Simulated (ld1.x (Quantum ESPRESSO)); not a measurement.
## PBE ultrasoft dataset for Cs (Z = 55), scalar-relativistic all-electron reference.

Input for ld1.x (Quantum ESPRESSO) 7.5:

```
&input
   title='Cs', zed=55., rel=1, dft='PBE', iswitch=3,
   config='[Xe] 5d0 6s0.5 6p0',
   nld=3, rlderiv=4.55, eminld=-4.0, emaxld=5.0, deld=0.02
 /
 &inputp
   pseudotype=3, tm=.true., lloc=-1, rcloc=2.05,
   nlcc=.true., new_core_ps=.true.,
   which_augfun='PSQ', rmatch_augfun=2.10,
   file_pseudopw='Cs.UPF', file_wfcaegen='ae.wfc', file_wfcncgen='nc.wfc', file_beta='beta', file_chi='chi', file_wfcusgen='us.wfc'
 /
6
5S  1  0   2.00   0.00  2.25  2.75  0.0
6S  2  0   0.50   0.00  2.25  2.75  0.0
5P  2  1   6.00   0.00  2.75  3.05  0.0
6P  3  1   0.00   0.00  2.75  3.05  0.0
5D  3  2   0.00   0.00  3.95  4.20  0.0
5D  3  2   0.00   0.20  3.95  4.20  0.0
 &test
   configts(1)='5s2 5p6 5d0 6s0.5 6p0'
 /
```

Command:

```bash
ld1.x < Cs.in > Cs.out
```

The program printed (shortened: banner, matrices, multipoles, cross overlaps and the repeated all-electron block are left out):

```
[... start of the log left out ...]
     s(4P/4P) =  1.000000  <r> =   0.7394  <r2> =    0.6221  r(max) =   0.6738
     s(3D/3D) =  1.000000  <r> =   0.2736  <r2> =    0.0884  r(max) =   0.2215
     s(5S/5S) =  1.000000  <r> =   1.7403  <r2> =    3.4145  r(max) =   1.5375
     s(5P/5P) =  1.000000  <r> =   2.0813  <r2> =    4.9421  r(max) =   1.7863
     s(4D/4D) =  1.000000  <r> =   0.8366  <r2> =    0.8151  r(max) =   0.7172
     s(5D/5D) =  1.000000  <r> =   4.5015  <r2> =   25.0879  r(max) =   3.0197
     s(6S/6S) =  1.000000  <r> =   5.2111  <r2> =   30.7532  r(max) =   4.4489
     s(6P/6P) =  1.000000  <r> =   7.0113  <r2> =   55.5805  r(max) =   6.0054

     ------------------------ End of All-electron run ------------------------

     --------------------- Generating US pseudopotential ---------------------

      Generating local potential from pseudized AE potential:
      Matching radius rcloc =   2.0500

      Local pseudo, rcloc= 2.050 Estimated cut-off energy=     5.86 Ry

      Computing core charge for nlcc:

       r > 1.26 : true rho core
      Core charge pseudized with two Bessel functions
      Integrated core pseudo-charge :  19.21
      Wfc-us  5S rcutus= 2.767  Estimated cut-off energy=     7.16 Ry
      Wfc-us  6S rcutus= 2.767  Estimated cut-off energy=    14.40 Ry
      Wfc-us  5P rcutus= 3.058  Estimated cut-off energy=     8.99 Ry
      Wfc-us  6P rcutus= 3.058  Estimated cut-off energy=    16.20 Ry
      Wfc-us  5D rcutus= 4.232  Estimated cut-off energy=     6.32 Ry
      Wfc-us  5D rcutus= 4.232  Estimated cut-off energy=     9.11 Ry

 %%%%%%%%%%%%%%%%%%%%%%%%%%%%%%%%%%%%%%%%%%%%%%%%%%%%%%%%%%%%%%%%%%%%%%%%%%%%%%
     Error in routine find_q (1):
     problem finding q
 %%%%%%%%%%%%%%%%%%%%%%%%%%%%%%%%%%%%%%%%%%%%%%%%%%%%%%%%%%%%%%%%%%%%%%%%%%%%%%

     stopping ...
```

The run stopped because no Bessel wave vectors were found that match the logarithmic derivative at the chosen radius.

The run took about 0.14 s on one core of a shared server CPU.
